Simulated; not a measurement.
Species: Pt+. Configuration: [Xe] 4f14 5d9 (the NIST ground configuration).

All-electron calculation, Dirac Kohn-Sham, B86b exchange with PBE correlation, spin-unpolarised, spherical densities, finite nucleus; open shells fill j = l - 1/2 first; Fermi nuclear charge, rms radius 5.427 fm. Program: a radial shooting solver on a logarithmic mesh with Libxc functionals.

Energy parts (eV):
| part | energy |
|---|---|
| total | -501884.05 |
| kinetic | 573860.75 |
| electron-nucleus | -1260978.76 |
| Hartree | 194984.19 |
| exchange-correlation | -9750.23 |

Orbitals (lengths in bohr, moments of r in powers of bohr; r(90%) holds 90 % of the orbital's charge):
\begin{tabular}{lrrrr}
orbital & occ. & eigenvalue (eV) & <r> & r(90%) \\ \hline
1s1/2 & 2 & -78286.75 & 0.01715 & 0.0313 \\
2s1/2 & 2 & -13749.61 & 0.07170 & 0.112 \\
2p1/2 & 2 & -13182.20 & 0.05906 & 0.0984 \\
2p3/2 & 4 & -11453.06 & 0.06749 & 0.110 \\
3s1/2 & 2 & -3235.632 & 0.1866 & 0.275 \\
3p1/2 & 2 & -2980.049 & 0.1768 & 0.266 \\
3p3/2 & 4 & -2599.950 & 0.1923 & 0.288 \\
3d3/2 & 4 & -2173.000 & 0.1676 & 0.261 \\
3d5/2 & 6 & -2091.076 & 0.1723 & 0.267 \\
4s1/2 & 2 & -701.6265 & 0.4150 & 0.596 \\
4p1/2 & 2 & -593.0141 & 0.4179 & 0.607 \\
4p3/2 & 4 & -502.5115 & 0.4517 & 0.656 \\
4d3/2 & 4 & -324.3053 & 0.4617 & 0.690 \\
4d5/2 & 6 & -307.4739 & 0.4729 & 0.706 \\
4f5/2 & 6 & -79.9127 & 0.5126 & 0.828 \\
4f7/2 & 8 & -76.4594 & 0.5200 & 0.840 \\
5s1/2 & 2 & -109.6645 & 0.9542 & 1.37 \\
5p1/2 & 2 & -75.0760 & 1.036 & 1.50 \\
5p3/2 & 4 & -60.2006 & 1.136 & 1.66 \\
5d3/2 & 4 & -15.1176 & 1.607 & 2.52 \\
5d5/2 & 5 & -13.7505 & 1.679 & 2.64 \\
6s1/2 & 0 & -12.8839 & 2.707 & 3.99 \\
6p1/2 & 0 & -7.3533 & 3.457 & 5.18 \\
6p3/2 & 0 & -6.3993 & 3.822 & 5.70 \\
\end{tabular}

The highest occupied level is 5d5/2 at -13.750 eV. The density falls to 0.001 e/bohr^3 at r = 3.85 bohr. Summed over all electrons, <r^2> = 49.01 bohr^2, which gives a Langevin (diamagnetic) susceptibility term of -38.8 x 10^-6 cm^3/mol. The electron density at the nucleus is 1.975e+06 e/bohr^3. For comparison, the ionisation energy in NIST's Atomic Spectra Database is 18.6 eV (measured). In exact Kohn-Sham theory the highest level is minus the ionisation energy, but local and semilocal functionals leave it too shallow, through self-interaction and a potential that decays too fast; potentials with the right tail come closer.

Beside tabulated values, note that spin-unpolarised runs miss the spin-polarisation part of the exchange energy of open shells.

Timing: the run behind this took 0.19 s on one thread (processor not recorded).
